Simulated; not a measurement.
Values are calculated unless marked as measured or tabulated.
Species: Tm. Configuration: [Xe] 4f13 6s2. Level of theory: Dirac Kohn-Sham, BP86, spin-unpolarised, spherical densities, finite nucleus; open shells are shared between the two j in proportion to 2j + 1; Fermi nuclear charge, rms radius 5.2256 fm (a radial shooting solver on a logarithmic mesh with Libxc functionals).

Normalised radial functions P(r) = r R(r) (large component), r in bohr:

| r | 6s1/2 |
|---|---|
| 0.004339 | 0.0375 |
| 0.005975 | 0.0428 |
| 0.008294 | 0.0456 |
| 0.01142 | 0.0432 |
| 0.01586 | 0.0318 |
| 0.02184 | 0.0092 |
| 0.03007 | -0.0237 |
| 0.04174 | -0.0582 |
| 0.05749 | -0.0717 |
| 0.0798 | -0.0397 |
| 0.1099 | 0.0360 |
| 0.1526 | 0.1009 |
| 0.2101 | 0.0652 |
| 0.2916 | -0.0735 |
| 0.4016 | -0.1507 |
| 0.5575 | -0.0237 |
| 0.7678 | 0.1890 |
| 1.066 | 0.2340 |
| 1.468 | 0.0163 |
| 2.038 | -0.3175 |
| 2.806 | -0.5330 |
| 3.895 | -0.5341 |
| 5.364 | -0.3589 |
| 7.447 | -0.1497 |
| 10.26 | -0.0372 |
| 14.24 | -0.0047 |
| 19.61 | -0.0003 |

6s1/2: eigenvalue -4.024 eV, 5 radial nodes at r = 0.0241, 0.0957, 0.248, 0.578, 1.49 bohr, <r> = 3.94 bohr, 90 % of the charge inside 5.87 bohr.

Empty levels of this run are not shown, since the potential may be unsettled where no density lies.

The calculation behind this took 0.31 s of wall time on one thread (processor not recorded).
